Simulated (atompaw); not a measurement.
## Building the PAW (atompaw) potential for iron (Fe) (PBEsol, scalar-relativistic).

atompaw 4.2.0.5 was run on this input:

```
Fe 26
GGA-PBESOL scalarrelativistic loggrid 1500 logderivrange -3 5 201
4 4 3 0 0 0
4 0 1.5
4 1 0
3 2 6
0 0 0
c
c
c
v
c
c
v
v
2
3.00 2.65 2.20 2.05
y
2.05
n
y
0.35
n
y
0.8
n
custom polynom gramschmidtortho sinc
3 0.5 troulliermartins
3.00
2.80
3.00
3.00
1.65
1.65
PWSCFOUT
UPFDX 0.0125d0 UPFXMIN -7.d0 UPFZMESH 26.d0
END
```

Command:

```bash
atompaw < Fe.input > Fe.log
```

Resulting log (summary file):

```
Completed calculations for Fe (AE)

 Exchange-correlation type: GGA, Perdew-Burke-Ernzerhof modified (PBEsol)

 Radial integration grid is logarithmic
 r0 =   3.1899155E-04 h =   8.2937802E-03   n =      1500 rmax =   8.0000000E+01

 Scalar relativistic calculation

 AEatom converged in  31 iterations
   nz     =  26.00
   delta  =       5.587357814113E-17

 All Electron Orbital energies:
  n  l      occupancy      energy
  1  0      2.0000000E+00 -5.1418108E+02
  2  0      2.0000000E+00 -6.0478666E+01
  3  0      2.0000000E+00 -7.1912540E+00
  4  0      1.5000000E+00 -6.4018492E-01
  2  1      6.0000000E+00 -5.1597117E+01
  3  1      6.0000000E+00 -4.7044217E+00
  4  1      0.0000000E+00 -3.0533208E-01
  3  2      6.0000000E+00 -8.5087111E-01

 Total energy
   Total                    :    -2542.26834131128635

 ---
 Completed calculations for Fe (SC)

 Exchange-correlation type: GGA, Perdew-Burke-Ernzerhof modified (PBEsol)

 Radial integration grid is logarithmic
 r0 =   3.1899155E-04 h =   8.2937802E-03   n =      1500 rmax =   8.0000000E+01

 Scalar relativistic calculation

 SCatom converged in   2 iterations
   nz     =  26.00
   delta  =       1.176527849105E-17

 Valence Electron Orbital energies:
  n  l      occupancy      energy
   4  0      1.5000000E+00 -6.4018491E-01
   4  1      0.0000000E+00 -3.0533208E-01
   3  2      6.0000000E+00 -8.5087111E-01

 Total energy
   Total                    :    -2542.26834130676070
   Valence                  :     -138.39773536542873

 PAW parameters:
       lmax =            2
         rc =    3.0218882185338609
        irc =         1105
   rc_shape =    2.6683523539720055
    rc_vloc =    2.2048932958304786
    rc_core =    2.0633253916836054
   Vloc: Norm-conserving Troullier-Martins with l= 3;e=   5.0000E-01
   Projector type: polynomial pseudization + Gram-Schmidt ortho.
   Sinc^2 compensation charge shape zeroed at   2.6684E+00

 Number of basis functions     6
 No.   n  nodes  l      Energy         Cp coeff         Occ
  1    4    3    0   -0.6401849E+00  0.1000000E+01  0.1500000E+01
  2  999    4    0    0.2050000E+01  0.3448262E-01  0.0000000E+00
  3    4    2    1   -0.3053321E+00  0.1000000E+01  0.0000000E+00
  4  999    3    1    0.3500000E+00  0.4118274E-02  0.0000000E+00
  5    3    0    2   -0.8508711E+00  0.1000000E+01  0.6000000E+01
  6  999    1    2    0.8000000E+00 -0.2303076E-01  0.0000000E+00

 Eigenvalues of overlap operator (in the basis of projectors):
    1        3.98893108E-02
    2        2.08130488E-01
    3        5.39783731E-01
    4        2.70675442E+00
    5        5.72377881E+00
    6        1.31259871E+02

 Orbital leakage outside PAW augmentation regions
   orb  is_core?  %out_of_sphere
   1 0    T           0.00
   2 0    T           0.00
   3 0    T           0.00
   4 0    F          37.04
   2 1    T           0.00
   3 1    T           0.01
   4 1    F          64.75
   3 2    F           1.79

 Summary of PAW energies
   Total valence energy     :   -138.39773714361064
   Smooth energy            :      9.15941564528445
   One center               :   -147.55715278889508
   Smooth kinetic           :     18.08845115789589
   Vloc energy              :     -6.20647016616336
   Smooth exch-corr         :     -4.16990045915939
   One-center xc            :   -104.31152189819220
```

The run took about 3.8 s on one core of a shared server CPU.
